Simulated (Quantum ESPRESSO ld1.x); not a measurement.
The americium ion Am38+, configuration [Kr] 4d10 4f11 (the NIST ground configuration). Calculated with ld1.x of Quantum ESPRESSO 7.5: scalar-relativistic Kohn-Sham, LDA (Slater exchange, VWN5 correlation), spin-polarised, spherical densities, point nucleus; open shells are filled with parallel spins first.

Normalised radial functions P(r) = r R(r), r in bohr:

```
   r/bohr * 4d down, o 4f down, + 5s down (the largest magnitude, 1.92, reaches the edge; | marks zero, & curves that meet)
 0.001483                             &  +
 0.001931                             &   +
 0.002494                             &   +
 0.003222                             &    +
 0.004195                             &    +
 0.005419                             &    +
    0.007                             &    +
 0.009115                             &   +
  0.01177                             o*+
  0.01533                            +o*
   0.0198                          +  o *
  0.02558                       +     o   *
  0.03331                     +       o     *
  0.04303                       +     |o       *
  0.05558                           + | o          *
  0.07238                             |   o+           *
  0.09349                             |       o +      *
   0.1208                             |        +  *o
   0.1573                            +*                  o
   0.2031              *  +           |                        o
   0.2624   *           +             |                          o
   0.3417  *                          +                       o
   0.4414          *                  |                &
   0.5701                    *        |        o              +
   0.7424                          *  |  o           +
    0.959                             *o   +
    1.239                             &+
    1.613                             &
```

4d down: eigenvalue -2062.3 eV, 1 radial node at r = 0.156 bohr, <r> = 0.326 bohr, 90 % of the charge inside 0.478 bohr. 4f down: eigenvalue -1686.6 eV, 0 radial nodes, <r> = 0.309 bohr, 90 % of the charge inside 0.468 bohr. 5s down (empty): eigenvalue -1445.4 eV, 4 radial nodes at r = 0.0145, 0.0601, 0.155, 0.343 bohr, <r> = 0.552 bohr, 90 % of the charge inside 0.767 bohr.

The run behind this took 0.96 s on one thread (processor not recorded).
